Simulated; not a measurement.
Reactions of CH₄OSeSi, SMILES `[SeH][SiH]1CO1`.

Calculated with an electronic-structure code (gas phase, PBE0-D4/def2-TZVP geometries, no zero-point term in ΔE). CCSD(T)/CBS is the MP2 limit (def2-TZVPP, def2-QZVPP) plus CCSD(T) − MP2 in def2-TZVPP, frozen cores. This one scheme is used for every species, atoms too. For atomizations the MP2-based limit and the directly extrapolated one differ by several kJ/mol either way, and by 10 to 25 for some Ge, Se and Sn compounds, so smaller differences from it don't rank the levels. DFT in def2-TZVPP. Open shells (•) are unrestricted, without spin–orbit coupling. Spin–orbit coupling would lower the free atoms: a little for C, O, Si; clearly for Se. def2 core potentials past Kr. For I, Se outer-core shells are correlated without core-valence functions, so the limit isn't a true one: a few kJ/mol of doubt a bond, and 10 to 20 or more in all where bonds break to atoms. Scalar relativity is left out up to krypton. One conformer a species, not always the lowest.

```csv
reaction,r2SCAN-D4 (eV),ωB97M-V (eV),CCSD(T)/CBS(def2) (eV)
`[SeH][SiH]1CO1` → `C1O[SiH2][Se]1`,-0.55,-0.64,-0.66
`[SeH][SiH]1CO1` + `N[SiH3]` → `[SiH3]N[SiH]1CO1` + H₂Se,-0.08,-0.14,-0.12
`[SeH][SiH]1CO1` + `[SiH3]S` → `[SiH3]S[SiH]1CO1` + H₂Se,-0.03,-0.03,-0.01
`[SeH][SiH]1CO1` → `[SeH]C1O[SiH2]1`,1.15,1.12,1.13
`[SeH][SiH]1CO1` + `BBCC` → `CCB[SeH]` + `B[SiH]1CO1`,-0.14,-0.07,-0.15
`[SeH][SiH]1CO1` → `OC1[SiH2][Se]1`,0.64,0.67,0.64
`[SeH][SiH]1CO1` + `FBS` → `S[SiH]1CO1` + `FB[SeH]`,0.14,0.14,0.13
`[SeH][SiH]1CO1` + HCl → `Cl[SiH]1CO1` + H₂Se,-0.34,-0.36,-0.30
`[SeH][SiH]1CO1` → C• + 4 H• + O• + Se• + Si•,28.53,28.35,28.46
`[SeH][SiH]1CO1` + HI → `I[SiH]1CO1` + H₂Se,-0.19,-0.19,-0.21
```

Largest T1 diagnostic: 0.018, for `B[SiH]1CO1`.

Wall times of runs on species here (2 to 12 atoms): PBE0-D4/def2-TZVPP single point (19 runs), 0.2 to 3.4 s each; CCSD(T)/def2-QZVPP single point (5 runs), 0.95 s to 3.1 min each; MP2/def2-QZVPP single point (14 runs), 5.5 to 23 s each; PBE0-D4/def2-TZVP vibrational analysis (14 runs), 1.5 s to 2.3 min each. They ran on 2 to 4 threads of various AMD EPYC, Arm Neoverse and Intel Xeon processors (where recorded). Some hosts were shared, so the times are rough. The program was a development build.
